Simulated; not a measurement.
All-electron atom: Sg in [Rn] 5f14 6d3 7s2 6f1 (not the ground configuration).

All-electron calculation, non-relativistic Kohn-Sham, r2SCAN, spin-unpolarised, spherical densities, point nucleus; meta-GGA in the generalised Kohn-Sham scheme; relativity is left out, which matters for an element this heavy. Program: a radial shooting solver on a logarithmic mesh with Libxc functionals.

Energy parts (eV):
total: -977702.65
kinetic: 977533.10
electron-nucleus: -2318519.53
Hartree: 378248.73
exchange-correlation: -14964.95

Orbitals (lengths in bohr, moments of r in powers of bohr; <r^-3> diverges for s and p1/2; r(90%) holds 90 % of the orbital's charge):
orbital  occ.  eigenvalue (eV)    <1/r>     <r^-3>  r(90%)       <r^4>
1s          2        -134940.0    105.4          -  0.0253   1.853e-07
2s          2        -24130.48    25.16          -  0.0908  0.00002832
2p          6        -23449.89    25.20      43780  0.0804  0.00001742
3s          2        -6390.432    10.04          -   0.212   0.0008712
3p          6        -6047.673    10.01      10230   0.205   0.0007453
3d         10        -5407.685    9.971       1887   0.183   0.0004621
4s          2        -1750.317    4.689          -   0.431     0.01509
4p          6        -1583.454    4.616       2841   0.431     0.01509
4d         10        -1270.744    4.480      490.2   0.430     0.01460
4f         14        -832.8014    4.287      135.8   0.414     0.01237
5s          2        -409.6796    2.260          -   0.849      0.2311
5p          6        -338.7141    2.174      750.1   0.880      0.2657
5d         10        -211.1330    1.988      113.6   0.962      0.3750
6s          2         -66.0989   0.9707          -    1.88       5.563
5f         14         -53.7164    1.596      21.39    1.24       1.074
6p          6         -44.8442   0.8747      122.7    2.10       8.596
6d          3         -13.4635   0.6330      10.52    3.06       38.57
7s          2          -9.3857   0.3610          -    4.90       250.3
6f          1          -0.3835  0.06066  0.0005752    25.8      187300

The highest occupied level is 6f at -0.383 eV. The density falls to 0.001 e/bohr^3 at r = 4.83 bohr. Virial ratio -V/T = 2.00017. Summed over all electrons, <r^2> = 450.6 bohr^2, which gives a Langevin (diamagnetic) susceptibility term of -357 x 10^-6 cm^3/mol.

Empty levels of this run are not shown, since the potential may be unsettled where no density lies.

Run time: the run behind this needed 0.58 s on one thread (processor not recorded).
